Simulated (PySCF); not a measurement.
## Homolysis of methyldichloroborane, bond by bond

Molecule: methyldichloroborane, `CB(Cl)Cl` (CH3BCl2). Atom numbers as in the mapped SMILES `[CH3:1][B:2]([Cl:3])[Cl:4]`.

Energies: M06-2X/def2-TZVP (PySCF, density fitting, integration grid level 3) on PBE0-D3(BJ)/def2-SVP structures. Zero-point and thermal terms (298.15 K, 1 bar) come from unscaled PBE0-D3(BJ)/def2-SVP harmonic frequencies, with soft modes damped to free rotors in the entropy.

```jsonl
{"bond": "C1–H", "r / Å": "1.104", "radicals": "[CH2]B(Cl)Cl + H•", "BDE(298 K) / kJ/mol": "395", "BDFE / kJ/mol": "364", "D₀ / kJ/mol": "390", "Dₑ / kJ/mol": "422"}
{"bond": "C1–B2", "r / Å": "1.557", "radicals": "CH3• + Cl[B]Cl", "BDE(298 K) / kJ/mol": "438", "BDFE / kJ/mol": "393", "D₀ / kJ/mol": "432", "Dₑ / kJ/mol": "455"}
{"bond": "B2–Cl3", "r / Å": "1.753", "radicals": "C[B]Cl + Cl•", "BDE(298 K) / kJ/mol": "506", "BDFE / kJ/mol": "465", "D₀ / kJ/mol": "503", "Dₑ / kJ/mol": "513"}
```

Homolysis to relaxed radicals in the gas phase; the table need not hold every single bond outside rings.

Weakest of these: C1–H (395 kJ/mol); strongest: B2–Cl3 (506 kJ/mol).

Known limits: spin-orbit coupling is left out of the energies, which matters for open shells on the heavier atoms.

Run with `OMP_NUM_THREADS=1 python redox_run.py task.json out` on 1 thread of Arm Neoverse V1, a shared host. Structures, frequencies and single points: 4.8 min of wall time.
